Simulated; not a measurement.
```yaml
crystal:
  periodic: [false, false, false]
  atoms:
    - {symbol: Al, position_ang: [0.155811, -0.130065, 0.110231]}
    - {symbol: B, position_ang: [-1.699822, 1.415366, -1.204683]}
    - {symbol: C, position_ang: [-0.365838, -0.726340, 2.416478]}
    - {symbol: C, position_ang: [2.143921, -0.754420, -1.156287]}
    - {symbol: H, position_ang: [-0.438445, -2.095992, 2.572344]}
    - {symbol: H, position_ang: [-1.564495, -0.193505, 2.836616]}
    - {symbol: H, position_ang: [0.616022, -0.285345, 3.280607]}
    - {symbol: H, position_ang: [2.115632, -0.272300, -2.446368]}
    - {symbol: H, position_ang: [2.283602, -2.126161, -1.222962]}
    - {symbol: H, position_ang: [3.289007, -0.272881, -0.553859]}
    - {symbol: H, position_ang: [-2.959057, 1.849304, -0.494627]}
    - {symbol: H, position_ang: [-1.459805, 1.829777, -2.636040]}
    - {symbol: H, position_ang: [-1.658867, -0.189408, -1.161493]}
    - {symbol: H, position_ang: [-0.457640, 1.951971, -0.339956]}
basis:
  gaussian: {orbitals: STO-3G, fitting: {mean_field: cc-pVTZ-jkfit}, final_grid: {core_spheres: 8, valence_spheres: 7, degree: 23}, nuclear_model: gaussian}
magnetization: {spin_polarized: true, initial_magnetization: 2}
hamiltonian: {xc: {name: r2SCAN50}, dispersion: d3bjatm}
scf: {omitted_lower_state_checks: [starts]}
output: {forces: true}
```

```sh
$ dft run in.yaml --threads 2 --pin off --events-out ev --progress --plain --max-ram 4352MiB
```

It prints (some lines left out):

```
Functional definition: r2SCAN50
658 factors; integrals over basis functions are off by at most 8.8e-4 eV
mean field evaluation 1: about -9373.9827 eV, gradient 1.2e1 eV
mean field evaluation 2: about -9375.5674 eV, gradient 5.2e0 eV
mean field evaluation 4: about -9375.8462 eV, gradient 8.6e-1 eV
mean field evaluation 8: about -9375.8643 eV, gradient 9.8e-2 eV
mean field evaluation 16: about -9375.8646 eV, gradient 8.7e-5 eV
mean field -9375.86457140 eV, -344.5566678099 hartree, gradient 5.8e-5 eV, S^2 2.018997; 0 other end points of the search recorded, 0 dependent functions left out
reference -9375.86457504 eV, -344.5566679435 hartree; 21, 19 occupied and 13, 15 virtual orbitals, 658 factors
Total energy: -9375.99075516 eV, -344.5613049772 hartree
Atom 0 at     0.155811    -0.130065     0.110231 Å, force    -1.560187     1.298929    -1.105476 eV/Å
Atom 1 at    -1.699822     1.415366    -1.204683 Å, force    -0.218128     0.180845    -0.154942 eV/Å
Atom 2 at    -0.365838    -0.726340     2.416478 Å, force    -1.199958    -2.109447     7.169041 eV/Å
Atom 3 at     2.143921    -0.754420    -1.156287 Å, force     6.339596    -2.162025    -3.524427 eV/Å
Atom 4 at    -0.438445    -2.095992     2.572344 Å, force     0.356900     6.224598    -1.021295 eV/Å
Atom 5 at    -1.564495    -0.193505     2.836616 Å, force     5.425981    -2.261069    -2.281117 eV/Å
Atom 6 at     0.616022    -0.285345     3.280607 Å, force    -4.354791    -1.860406    -4.181828 eV/Å
Atom 7 at     2.115632    -0.272300    -2.446368 Å, force    -0.231344    -2.035276     5.964310 eV/Å
Atom 8 at     2.283602    -2.126161    -1.222962 Å, force    -0.917483     6.236944     0.432843 eV/Å
Atom 9 at     3.289007    -0.272881    -0.553859 Å, force    -5.409155    -2.040768    -2.551401 eV/Å
Atom 10 at    -2.959057     1.849304    -0.494627 Å, force     4.817115    -1.642322    -2.762033 eV/Å
Atom 11 at    -1.459805     1.829777    -2.636040 Å, force    -0.961161    -1.566910     5.490928 eV/Å
Atom 12 at    -1.658867    -0.189408    -1.161493 Å, force     0.909215     4.349821     0.598308 eV/Å
Atom 13 at    -0.457640     1.951971    -0.339956 Å, force    -2.996602    -2.612915    -2.072911 eV/Å
Dipole moment:     0.946721    -0.788352     0.670804 e Å
Checks for a lower state left out: starts
```

It took 1.5 s on 2 threads of Arm Neoverse V1 on a shared host.
